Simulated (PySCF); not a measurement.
Species: Ag(CO)(OH), CHAgO2 (singlet state).
Bonds: Ag1–C2, Ag1–O4, C2–O3. Hydrogens: H5 on O4.

Method: PBE0-D3(BJ)/def2-SVP geometry optimisation, gas phase, def2 core potentials past Kr (PySCF 2.14.0); density fitting, grid level 1; the optimiser is geomeTRIC in internal coordinates, started from a GFN2-xTB structure with every atom displaced at random (about 0.03 Å).

Step 0: E = -9135.8363 eV
```
atom  x, y, z in Å  |  force x, y, z in eV/Å
Ag1     0.0717   -0.0224   -0.0379   -0.077  -0.095  -1.017
C2     -0.1165    0.1793    1.8120    0.134  -0.134  -0.010
O3     -0.2223    0.2385    2.9286   -0.157   0.137   1.200
O4      0.1924   -0.0435   -1.9376    0.093  -0.269  -1.772
H5      0.1495   -0.4624   -2.8272    0.008   0.362   1.599
```

Step 1: E = -9135.9401 eV
```
atom  x, y, z in Å  |  force x, y, z in eV/Å
Ag1     0.0604   -0.0007   -0.0736   -0.101  -0.098  -0.144
C2     -0.1137    0.1745    1.8379    0.029  -0.072   0.238
O3     -0.2256    0.2302    2.9622   -0.008   0.031  -0.033
O4      0.2138   -0.0254   -1.9804    0.194   0.537  -0.141
H5      0.1399   -0.4890   -2.8083   -0.115  -0.399   0.080
```

**Question.** Estimate the geometry and energy of step 2. (The exact step hangs on the optimiser's Hessian estimate; all steps are aligned on step 1, rigid shifts and turns removed.)

**Answer.** E = -9135.9946 eV, largest force 0.884 eV/Å
```
atom  x, y, z in Å  |  force x, y, z in eV/Å
Ag1     0.0588    0.0363   -0.0993   -0.103  -0.172   0.195
C2     -0.1122    0.1672    1.8451   -0.022   0.009   0.249
O3     -0.2309    0.2101    2.9712    0.044  -0.017  -0.388
O4      0.2415    0.0147   -2.0110    0.289   0.823   0.141
H5      0.1177   -0.5387   -2.7682   -0.208  -0.643  -0.198
```

The energy changes by -0.0545 eV. The first-order estimate −F·Δx gives -0.0584 eV and the mean of the old and new forces, exact on a quadratic surface, -0.0554 eV. The step makes an angle of 44° with the force vector and moves no atom by more than 0.068 Å.

What follows is the cost of the whole optimisation. The run took 18 s wall on an AMD EPYC 9R45 with one thread, shared host with 96 logical CPUs at a one-minute load of 37, and the process peaked at 0.32 GiB of memory.
